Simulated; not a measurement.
The numbers below are computed, except where a source is named.
Fm3+, 97 electrons, occupied as [Xe] 4f14 5d10 5f11 6s1.5 6p6 7p0.5 (fractional occupations, a model configuration).

Level of theory: Dirac Kohn-Sham, PBE, spin-unpolarised, spherical densities, finite nucleus; open shells fill j = l - 1/2 first; Fermi nuclear charge, rms radius 5.89 fm (estimated from 0.836 A^(1/3) + 0.57 fm) (a radial shooting solver on a logarithmic mesh with Libxc functionals).

Energy parts (eV):
total: -949085.85
kinetic: 1221445.31
electron-nucleus: -2501919.88
Hartree: 346619.58
exchange-correlation: -15230.85

Orbitals (lengths in bohr, moments of r in powers of bohr; r(90%) holds 90 % of the orbital's charge):
orbital  occ.  eigenvalue (eV)  r(90%)
1s1/2       2        -142171.2  0.0225
2s1/2       2        -27459.87  0.0789
2p1/2       2        -26599.93  0.0677
2p3/2       4        -20753.77  0.0828
3s1/2       2        -7135.084   0.192
3p1/2       2        -6732.062   0.184
3p3/2       4        -5355.907   0.212
3d3/2       4        -4720.413   0.188
3d5/2       6        -4455.973   0.196
4s1/2       2        -1926.360   0.400
4p1/2       2        -1738.010   0.400
4p3/2       4        -1364.445   0.454
4d3/2       4        -1066.725   0.456
4d5/2       6        -1000.392   0.471
4f5/2       6        -608.0865   0.464
4f7/2       8        -589.6637   0.471
5s1/2       2        -467.7427   0.800
5p1/2       2        -389.7490   0.830
5p3/2       4        -293.0174   0.945
5d3/2       4        -178.6568    1.05
5d5/2       6        -164.3148    1.10
6s1/2     1.5         -91.9513    1.75
6p1/2       2         -68.1471    1.95
6p3/2       4         -52.1029    2.30
5f5/2       6         -39.0481    1.64
5f7/2       5         -36.9348    1.69
7p1/2     0.5         -20.3442    4.73
7p3/2       0         -17.7531    5.32

The highest occupied level is 7p1/2 at -20.344 eV. Summed over all electrons, <r^2> = 52.63 bohr^2, which gives a Langevin (diamagnetic) susceptibility term of -41.7 x 10^-6 cm^3/mol. The density falls to 0.001 e/bohr^3 at r = 3.83 bohr. The electron density at the nucleus is 1.217e+07 e/bohr^3.

Time and hardware: the calculation behind this needed 0.2 s of wall time on one thread (processor not recorded).
